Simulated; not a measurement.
# A basis-limit estimate, worked out

An elementary step of CH9NSSi, singlet (CH₇NSi ([CH3][NH][SiH3]) + H₂S → SiH₄S ([SiH3][SH]) + CH₅N ([CH3][NH2]); bonds formed: Si1–S8, N2–H7; bonds broken: Si1–N2, H7–S8). “Start” is the structure reached by relaxing down from the saddle towards the reactants; PBE0-D4/def2-TZVP structures. The saddle:

```json
{"atom": "Si1", "x (Å)": "-0.9565", "y (Å)": "0.1102", "z (Å)": "1.0779"}
{"atom": "N2", "x (Å)": "-0.2547", "y (Å)": "0.3701", "z (Å)": "-0.6087"}
{"atom": "C3", "x (Å)": "0.2009", "y (Å)": "-0.8476", "z (Å)": "-1.2925"}
{"atom": "H4", "x (Å)": "-1.3554", "y (Å)": "1.3873", "z (Å)": "1.6920"}
{"atom": "H5", "x (Å)": "-0.1698", "y (Å)": "-0.8760", "z (Å)": "1.8358"}
{"atom": "H6", "x (Å)": "-2.2264", "y (Å)": "-0.5873", "z (Å)": "0.6774"}
{"atom": "H7", "x (Å)": "0.6252", "y (Å)": "0.9817", "z (Å)": "-0.2429"}
{"atom": "S8", "x (Å)": "1.6178", "y (Å)": "1.5444", "z (Å)": "1.2179"}
{"atom": "H9", "x (Å)": "-0.8781", "y (Å)": "0.9151", "z (Å)": "-1.1992"}
{"atom": "H10", "x (Å)": "-0.6103", "y (Å)": "-1.5701", "z (Å)": "-1.3906"}
{"atom": "H11", "x (Å)": "1.0036", "y (Å)": "-1.2874", "z (Å)": "-0.6994"}
{"atom": "H12", "x (Å)": "0.5917", "y (Å)": "-0.6008", "z (Å)": "-2.2791"}
{"atom": "H13", "x (Å)": "2.4119", "y (Å)": "0.4604", "z (Å)": "1.2113"}
```

Computed with an electronic-structure code (basis: def2-TZVPP and def2-QZVPP); correlated methods freeze the cores.

Energies in eV:

| quantity | saddle | start |
| --- | --- | --- |
| Hartree–Fock, triple zeta (X = 3) | -21335.05105 | -21336.22432 |
| Hartree–Fock, quadruple zeta (X = 4) | -21335.75075 | -21336.92524 |
| MP2 correlation, X = 3 | -20.06950 | -19.64862 |
| MP2 correlation, X = 4 | -21.53077 | -21.07093 |
| CCSD(T) correlation, X = 3 | -22.54346 | -22.18905 |

Question: Work out the barrier at the basis limit: extrapolate Hartree–Fock as E(X) = E∞ + A exp(−7.88 √X) and the MP2 correlation as E(X) = E∞ + B X^−2.97 (the exponents that Neese and Valeev fitted for def2-TZVPP and QZVPP), then add CCSD(T) − MP2 in triple zeta.

Answer: Each step is linear, so take the differences first (saddle − start): Hartree–Fock 1.17327 (X = 3) and 1.17449 (X = 4); MP2 correlation -0.42088 and -0.45984; CCSD(T) correlation -0.35441.
Two points give E∞ = E(4) + w [E(4) − E(3)], with w = 1/(exp(7.88 (2 − √3)) − 1) = 0.1377 for Hartree–Fock and w = 1/((4/3)^2.97 − 1) = 0.7407 for the correlation.
Hartree–Fock: 1.17449 + 0.1377 × 0.00122 = 1.1747 eV.
MP2 correlation: -0.45984 + 0.7407 × (-0.03896) = -0.4887 eV.
CCSD(T) − MP2: -0.35441 − (-0.42088) = 0.0665 eV.
Sum: 1.1747 + (-0.4887) + 0.0665 = 0.7525 eV, or 17.35 kcal/mol. Plain CCSD(T) in triple zeta gives 0.8189 eV, so the larger basis shifts the result by -0.0664 eV.

No T1 diagnostic of these runs exceeds 0.011.

Labels in which every atom is bracketed show which atoms are joined, not bond orders.

For scale, one of the runs: CCSD(T)/def2-TZVPP, 272 basis functions, launched by `dft run in.yaml --threads 8 --pin off --events-out ev --progress --plain --max-ram 19148MiB`. Time: 22 s of wall clock on 8 CPU threads of an Intel Xeon 6975P-C; the host was shared. Peak host memory: 7.5 GiB.
